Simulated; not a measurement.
Results of a calculation; reference values are marked as such.
Hs6+, configuration [Rn] 5f14 6d2. Code: a radial shooting solver on a logarithmic mesh with Libxc functionals. Model: Dirac Kohn-Sham, SOGGA, spin-unpolarised, spherical densities, finite nucleus; open shells fill j = l - 1/2 first; Fermi nuclear charge, rms radius 5.97 fm (estimated from 0.836 A^(1/3) + 0.57 fm).

Normalised radial functions P(r) = r R(r) (large component), r in bohr:

| r | 6p3/2 |
|---|---|
| 0.001523 | 0.0055 |
| 0.001773 | 0.0072 |
| 0.002048 | 0.0092 |
| 0.002384 | 0.0120 |
| 0.002753 | 0.0153 |
| 0.003205 | 0.0197 |
| 0.003731 | 0.0253 |
| 0.004309 | 0.0319 |
| 0.005016 | 0.0405 |
| 0.005793 | 0.0504 |
| 0.006744 | 0.0631 |
| 0.007788 | 0.0774 |
| 0.009067 | 0.0949 |
| 0.01047 | 0.1136 |
| 0.01219 | 0.1354 |
| 0.01408 | 0.1570 |
| 0.01639 | 0.1793 |
| 0.01893 | 0.1979 |
| 0.02204 | 0.2117 |
| 0.02565 | 0.2154 |
| 0.02963 | 0.2055 |
| 0.03449 | 0.1763 |
| 0.03983 | 0.1281 |
| 0.04637 | 0.0548 |
| 0.05355 | -0.0321 |
| 0.06234 | -0.1320 |
| 0.072 | -0.2187 |
| 0.08382 | -0.2796 |
| 0.0968 | -0.2867 |
| 0.1127 | -0.2238 |
| 0.1312 | -0.0882 |
| 0.1515 | 0.0855 |
| 0.1764 | 0.2684 |
| 0.2037 | 0.3822 |
| 0.2371 | 0.3824 |
| 0.2739 | 0.2454 |
| 0.3188 | -0.0162 |
| 0.3682 | -0.2988 |
| 0.4286 | -0.5221 |
| 0.495 | -0.5699 |
| 0.5763 | -0.4052 |
| 0.6656 | -0.0785 |
| 0.7748 | 0.3483 |
| 0.902 | 0.7367 |
| 1.042 | 0.9791 |
| 1.213 | 1.0591 |
| 1.401 | 0.9791 |
| 1.63 | 0.7827 |
| 1.883 | 0.5557 |
| 2.192 | 0.3355 |
| 2.532 | 0.1800 |
| 2.947 | 0.0787 |
| 3.404 | 0.0298 |
| 3.963 | 0.0085 |
| 4.576 | 0.0020 |
| 5.327 | 0.0003 |

6p3/2: eigenvalue -110.04 eV, 4 radial nodes at r = 0.0509, 0.142, 0.316, 0.685 bohr, <r> = 1.31 bohr, 90 % of the charge inside 1.86 bohr.

The calculation behind this needed 0.23 s of wall time on one thread (processor not recorded).
